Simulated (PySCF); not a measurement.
Species: C2H8O2Si.
Numbering: `[CH3:1][O:2][SiH2:3][O:4][CH3:5]` (hydrogens: H6, H7, H8 on C1; H9, H10 on Si3; H11, H12, H13 on C5)

Level: B3LYP/def2-SVPD in PySCF, non-relativistic, on one gas-phase PBE0-D3(BJ)/def2-SVP geometry that isn't relaxed in the solvent. The solvent is an IEF-PCM continuum (cavity from Bondi-type radii × 1.2), and excitations are vertical TDDFT with non-equilibrium linear response and a frozen core. Only the electrostatic response of the medium enters.

Gas-phase singlets (H = HOMO, L = LUMO):

```
state  E (eV)  λ (nm)      f  leading configuration
   S1   7.197     172  0.006                H→L 88%
   S2   7.315     169  0.006              H→L+1 90%
   S3   7.571     164  0.008              H-1→L 82%
   S4   7.687     161  0.034            H-1→L+1 82%
   S5   7.812     159  0.027              H→L+2 84%
```

Q: How does the list change in chloroform (ε = 4.711)?

A: 
| state | E (eV) | λ (nm) | f | leading configuration | change by rank (eV) |
| --- | --- | --- | --- | --- | --- |
| S1 | 7.229 | 172 | 0.006 | H→L 88% | +0.032 |
| S2 | 7.319 | 169 | 0.008 | H→L+1 88% | +0.004 |
| S3 | 7.606 | 163 | 0.002 | H-1→L 76% | +0.035 |
| S4 | 7.699 | 161 | 0.050 | H-1→L+1 74% | +0.012 |
| S5 | 7.841 | 158 | 0.040 | H→L+2 86% | +0.029 |

Q: How does the list change in tetrahydrofuran (ε = 7.426)?

A: 
| state | E (eV) | λ (nm) | f | leading configuration | change by rank (eV) |
| --- | --- | --- | --- | --- | --- |
| S1 | 7.234 | 171 | 0.006 | H→L 88% | +0.037 |
| S2 | 7.324 | 169 | 0.008 | H→L+1 88% | +0.009 |
| S3 | 7.609 | 163 | 0.002 | H-1→L 76% | +0.038 |
| S4 | 7.707 | 161 | 0.049 | H-1→L+1 73% | +0.020 |
| S5 | 7.851 | 158 | 0.040 | H→L+2 86% | +0.039 |

Q: The ground-state energy changes by -0.109 eV from gas to tetrahydrofuran. By how much does the total energy of gas-phase S1 change?

A: E(S1) = E(S0) + excitation energy, so it changes by -0.109 + 0.037 = -0.072 eV: it is lowered less than the ground state, which is what a blue shift means. This is the vertical state, with the slow part of the continuum still set for S0.

Q: How do the frontier levels move from gas to tetrahydrofuran?

A: 
```json
{"orbital": "LUMO+2", "gas (eV)": "0.88", "solvent (eV)": "0.93", "change (eV)": "+0.05", "Löwdin shares, gas": "Si3 30 %, H9 14 %, O4 14 %, H10 13 %", "Löwdin shares, solvent": "Si3 32 %, H9 14 %, O4 13 %, H10 12 %"}
{"orbital": "LUMO+1", "gas (eV)": "0.45", "solvent (eV)": "0.49", "change (eV)": "+0.04", "Löwdin shares, gas": "Si3 26 %, C5 14 %, H10 12 %, O4 11 %", "Löwdin shares, solvent": "Si3 27 %, O4 13 %, H10 12 %, O2 11 %"}
{"orbital": "LUMO", "gas (eV)": "0.27", "solvent (eV)": "0.37", "change (eV)": "+0.10", "Löwdin shares, gas": "C1 21 %, Si3 21 %, O2 9 %, C5 7 %", "Löwdin shares, solvent": "Si3 24 %, C1 16 %, O2 11 %, C5 10 %"}
{"orbital": "HOMO", "gas (eV)": "-7.91", "solvent (eV)": "-7.89", "change (eV)": "+0.02", "Löwdin shares, gas": "O2 32 %, O4 24 %, Si3 10 %, C1 7 %", "Löwdin shares, solvent": "O2 36 %, O4 19 %, Si3 10 %, C1 9 %"}
{"orbital": "HOMO-1", "gas (eV)": "-8.23", "solvent (eV)": "-8.21", "change (eV)": "+0.02", "Löwdin shares, gas": "O4 34 %, O2 25 %, C5 9 %, C1 7 %", "Löwdin shares, solvent": "O4 36 %, O2 21 %, C5 10 %, Si3 7 %"}
{"orbital": "HOMO-2", "gas (eV)": "-8.63", "solvent (eV)": "-8.62", "change (eV)": "+0.01", "Löwdin shares, gas": "O4 34 %, O2 19 %, C5 10 %, Si3 10 %", "Löwdin shares, solvent": "O2 31 %, O4 23 %, Si3 8 %, C1 8 %"}
{"orbital": "HOMO-3", "gas (eV)": "-8.75", "solvent (eV)": "-8.72", "change (eV)": "+0.03", "Löwdin shares, gas": "O2 35 %, O4 20 %, C1 12 %, C5 7 %", "Löwdin shares, solvent": "O4 31 %, O2 20 %, C5 11 %, C1 9 %"}
```

The HOMO–LUMO gap goes from 8.18 to 8.26 eV. Rows go by rank; for HOMO-3 and HOMO-2 the atom shares or the degeneracy differ between the runs, so the row needn't follow one orbital.

Time: 15 s. Hardware: one thread of an x86-64 server, shared host. This is the whole response run at B3LYP/def2-SVPD in tetrahydrofuran, SCF included.

Conformer computed: `[CH3:1][O:2][SiH2:3][O:4][CH3:5]`: C1–O2–Si3–O4 137°, O2–Si3–O4–C5 -60°.
